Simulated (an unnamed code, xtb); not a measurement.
One start, two levels: F3OSi (intended: SMILES [O][Si](F)(F)F), positions of O1 and F3 exchanged.

```xyz
5

O     -1.4844    -0.2761     0.4135
Si    -0.0053     0.0468    -0.0431
F      0.1592     1.3040    -0.9643
F      0.8231     0.2232     1.3045
F      0.5074    -1.2979    -0.7105
```
Charge 0, spin multiplicity 2.

With GFN2-xTB as run in xtb 6.7.1 the first stationary point (minimum) lies 2.05 kcal/mol below the start; the intended bonds are there; point group C3v.

Q: What does PBE0/def2-TZVP, unrestricted as run in the unnamed code give from the same start?

A: The same connectivity: the first stationary point (minimum) lies 4.08 kcal/mol below the start; the intended bonds are there; point group Cs.
Bonds (Å): O1–Si2 1.650, Si2–F3 1.565, Si2–F4 1.565, Si2–F5 1.564; angles (°): O1–Si2–F3 111.6, O1–Si2–F4 111.6, O1–Si2–F5 105.6, F3–Si2–F4 107.4, F3–Si2–F5 110.4, F4–Si2–F5 110.4. GFN2-xTB: This xTB method has no spin polarisation; the multiplicity only sets the occupations.
PBE0: <S²> = 0.75. Bonds are judged by distance (1.2 times the sum of covalent radii, 1.32 for bridging hydrogen, 1.5 where pieces are held stiffly; atoms across a flat four-ring of two O, N, S or halogen bridges, and doubly bridged s-block atoms, are not joined).
